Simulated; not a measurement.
Results of a calculation; reference values are marked as such.
Task: Isoelectronic series with 3 electrons, each ion in its NIST ground configuration. Code: a radial shooting solver on a logarithmic mesh with Libxc functionals. Model: Dirac Kohn-Sham, PBEsol, spin-unpolarised, spherical densities, finite nucleus; Fermi nuclear charge, rms radius of each element as measured or else 0.836 A^(1/3) + 0.57 fm. Total energies (hartree) and mean radii <r> (bohr):

ion    configuration  E (hartree)    2s1/2    1s1/2
Hf69+       [He] 2s1   -6227.2944  0.07598  0.01891
Re72+       [He] 2s1   -6812.5773  0.07211  0.01796
Pt75+       [He] 2s1   -7432.4192  0.06850  0.01708
Tl78+       [He] 2s1   -8088.6963  0.06513  0.01625
Po81+       [He] 2s1   -8783.4142  0.06195  0.01548
Fr84+       [He] 2s1   -9518.8425  0.05896  0.01474
Th87+       [He] 2s1  -10297.8141  0.05614  0.01405
Np90+       [He] 2s1  -11123.8302  0.05345  0.01339
Cm93+       [He] 2s1  -11999.4925  0.05089  0.01276
No99+       [He] 2s1  -13917.9925  0.04611  0.01157

Estimate the row of Es96+ ([He] 2s1).

Result: E (hartree) -12929.4256; 2s1/2 0.04845; 1s1/2 0.01215.

Time and hardware: 11 timed runs behind this took 0.02 s of wall time each, on one thread (processor not recorded).
